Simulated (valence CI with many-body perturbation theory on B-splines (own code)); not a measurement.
Values are calculated unless marked as measured or tabulated.
**Rn71+: magnetic and hyperfine properties of the levels**

Level of theory: valence CI with perturbative core correlation (CI+MBPT): five valence electrons over a frozen Dirac-Fock core [Ne], radial functions for each j: 11 s, 11 p, 10 d, 8 f, 5 g, 2 h, with the one-electron correlation potential Σ1 (screened to all orders), the two-electron term Σ2, the three-electron term Σ3, Breit, model QED; selected single and double excitations, second order for the rest, scaled by the run's own slope (own B-spline code, finite nucleus).

No measured spectrum was set against this ion. As an estimate, large intervals hold to a few tenths of a per cent, small ones and those within an open d or f shell to about a per cent. Among the levels kept, up to 3200 cm⁻¹ of a level comes from second order outside the variational space, and about a tenth of that is noise between levels of different J, which matters for small intervals.

A/g_I is the dipole constant over the nuclear g factor μ/I (μ in nuclear magnetons, uniformly magnetised nucleus), B/Q the quadrupole constant per barn. Both hold the static response of the core; the bare values leave it out. Large factors of s and p1/2 electrons are usually good to 5 to 10 %; those of open d and f shells near neutrality can be off by tens of per cent, and small factors of p3/2, d and f electrons come from cancelling terms and can be off by a factor of two or in sign, in half-filled shells by more. B is blank for J = 1/2, where it vanishes, and for nearly pure S terms. Energies count from the lowest level.

Levels are named by their leading jj configuration (3d3/2^4 stands for four electrons in 3d with j = 3/2), which in mixed levels can hold well under half, so a name can repeat and another be missing. Letters in brackets count levels of one name in rising energy.

```csv
Level,E (Ry),g,A/g_I (MHz),A/g_I bare,B/Q (MHz/b),B/Q bare
(3s^2 3p1/2^2 3p3/2) J=3/2,0.00,1.327,357000,356000,733000,725000
(3s^2 3p1/2^2 3d3/2) J=3/2,20.50,0.775,193000,199000,129000,133000
(3s^2 3p1/2^2 3d5/2) J=5/2,33.73,1.186,76000,80400,119000,122000
(3s^2 3p1/2 3p3/2^2) J=3/2,53.05,1.450,-400000,-388000,34700,34300
(3s^2 3p1/2 3p3/2^2) J=5/2,54.05,1.180,1130000,1110000,-1030,-1000
(3s^2 3p1/2 3p3/2^2) J=1/2,55.44,0.639,4170000,4110000,,
(3s 3p1/2^2 3p3/2^2) J=5/2,69.50,1.444,2560000,2520000,101000,99700
(3s 3p1/2^2 3p3/2^2) J=3/2,71.88,1.132,-1370000,-1340000,-55000,-54100
(3s 3p1/2^2 3p3/2^2) J=1/2,72.27,1.949,1.04e+07,1.02e+07,,
(3s^2 3p1/2 3p3/2 3d3/2) J=5/2 [a],73.26,0.955,839000,831000,-60400,-57500
(3s^2 3p1/2 3p3/2 3d3/2) J=1/2 [a],73.60,0.255,1520000,1510000,,
(3s^2 3p1/2 3p3/2 3d3/2) J=3/2 [a],73.68,0.903,845000,838000,-419000,-415000
(3s^2 3p1/2 3p3/2 3d3/2) J=7/2,74.33,1.004,832000,824000,839000,834000
(3s^2 3p1/2 3p3/2 3d3/2) J=5/2 [b],77.08,1.138,33800,39800,774000,767000
(3s^2 3p1/2 3p3/2 3d3/2) J=1/2 [b],78.16,1.655,3110000,3060000,,
(3s^2 3p1/2 3p3/2 3d3/2) J=3/2 [b],78.37,1.200,-393000,-379000,34500,32400
(3s^2 3p1/2 3p3/2 3d5/2) J=7/2 [a],85.26,1.297,-260000,-250000,804000,799000
(3s^2 3p1/2 3p3/2 3d5/2) J=9/2,86.38,1.171,625000,620000,841000,836000
(3s^2 3p1/2 3p3/2 3d5/2) J=3/2 [a],86.48,1.314,-708000,-690000,-281000,-276000
(3s^2 3p1/2 3p3/2 3d5/2) J=5/2 [a],86.78,1.102,822000,814000,-529000,-521000
(3s^2 3p1/2 3p3/2 3d5/2) J=5/2 [b],88.33,1.283,-260000,-250000,-3510,-1690
(3s^2 3p1/2 3p3/2 3d5/2) J=7/2 [b],88.59,1.126,731000,723000,-45200,-41900
(3s^2 3p1/2 3p3/2 3d5/2) J=3/2 [b],89.37,0.931,1280000,1270000,69900,70100
(3s^2 3p1/2 3p3/2 3d5/2) J=1/2,89.66,1.218,-1350000,-1320000,,
(3s 3p1/2^2 3p3/2 3d3/2) J=5/2 [a],89.68,1.237,2060000,2030000,229000,226000
(3s 3p1/2^2 3p3/2 3d3/2) J=3/2 [a],89.85,1.221,900000,891000,23000,20300
(3s 3p1/2^2 3p3/2 3d3/2) J=1/2 [a],90.10,2.289,6180000,6070000,,
(3s 3p1/2^2 3p3/2 3d3/2) J=7/2,90.68,1.214,1930000,1900000,825000,820000
(3s 3p1/2^2 3p3/2 3d3/2) J=3/2 [b],92.21,1.006,1160000,1150000,-364000,-360000
(3s 3p1/2^2 3p3/2 3d3/2) J=5/2 [b],92.92,0.845,-314000,-301000,359000,358000
(3s 3p1/2^2 3p3/2 3d3/2) J=1/2 [b],93.48,0.546,2160000,2120000,,
(3s^2 3p1/2 3d3/2^2) J=5/2,95.29,0.815,432000,432000,210000,209000
(3s^2 3p1/2 3d3/2^2) J=1/2,99.04,0.632,4130000,4060000,,
(3s^2 3p1/2 3d3/2^2) J=3/2,99.42,0.798,-621000,-601000,-56500,-55500
(3s 3p1/2^2 3p3/2 3d5/2) J=9/2,101.65,1.328,1500000,1480000,838000,833000
(3s 3p1/2^2 3p3/2 3d5/2) J=5/2 [a],103.22,1.358,2250000,2220000,-401000,-396000
(3s 3p1/2^2 3p3/2 3d5/2) J=7/2 [a],103.82,1.264,987000,975000,368000,367000
(3s 3p1/2^2 3p3/2 3d5/2) J=3/2 [a],104.17,1.113,-1350000,-1320000,-404000,-400000
(3s 3p1/2^2 3p3/2 3d5/2) J=7/2 [b],105.22,1.172,-242000,-230000,378000,378000
(3s 3p1/2^2 3p3/2 3d5/2) J=1/2,106.19,0.720,-4020000,-3940000,,
```

The calculation behind this needed 2.7 min of wall time on one thread of Arm Neoverse V2. The host was shared with other jobs, which can slow a run.
